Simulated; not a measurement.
The numbers below are computed, except where a source is named.
The seaborgium ion Sg+ inside a hard spherical wall (all orbitals vanish at R), configuration held at [Rn] 5f14 6d3 7s2 and not refilled when levels cross. Level of theory: scalar-relativistic Kohn-Sham, PBE, spin-polarised, spherical densities, finite nucleus; open shells are filled with parallel spins first (spin-orbit coupling, left out, can overturn this in heavy ions); Fermi nuclear charge, rms radius 5.97 fm (estimated from 0.836 A^(1/3) + 0.57 fm) (a radial shooting solver on a logarithmic mesh with Libxc functionals). Eigenvalues in eV for spin up, with the zero of energy where the potential of the charges vanishes at infinity; a dash marks a level that is unbound or too diffuse for the functional's potential to be trusted. A positive occupied level is held by the wall or, in an anion where self-interaction has pushed it up, behind a barrier. The pressure on the wall is -dE/dV.

R (bohr)  E (hartree)  kinetic (hartree)    e(6p)    e(5f)    e(7s)    e(6d)  e(7p, empty)  e(7d, empty)  pressure (GPa)
free      -40454.1648          51249.172  -49.893  -38.953  -14.795  -12.561        -7.161             -               0
15        -40454.1648          51249.172  -49.893  -38.953  -14.795  -12.561        -7.161             -        < 0.0001
12        -40454.1648          51249.172  -49.893  -38.953  -14.795  -12.561        -7.160        -2.017        < 0.0001
8         -40454.1641          51249.182  -49.855  -38.914  -14.765  -12.528        -6.991        -0.302          0.0438
7         -40454.1610          51249.216  -49.742  -38.796  -14.668  -12.428        -6.653         1.286           0.296
6         -40454.1458          51249.354  -49.353  -38.386  -14.306  -12.079        -5.683         4.443            1.97
5         -40454.0730          51249.865  -48.189  -37.131  -13.013  -10.977        -2.873        11.236            13.3
4         -40453.7263          51251.777  -45.100  -33.680   -8.342   -7.624         5.842        27.632             102
3         -40451.7974          51260.887  -36.440  -23.721   11.308    4.049        37.442        75.016            1130
2.5       -40447.8506          51278.406  -24.502  -10.848   43.571   21.465        83.286        135.20            4970
2         -40434.3407          51333.950    7.696   18.688   131.13   67.576        195.87        271.24           28900

Cost: 11 timed runs behind this took 0.25 to 0.3 s of wall time each (median 0.27 s), on one thread (processor not recorded).
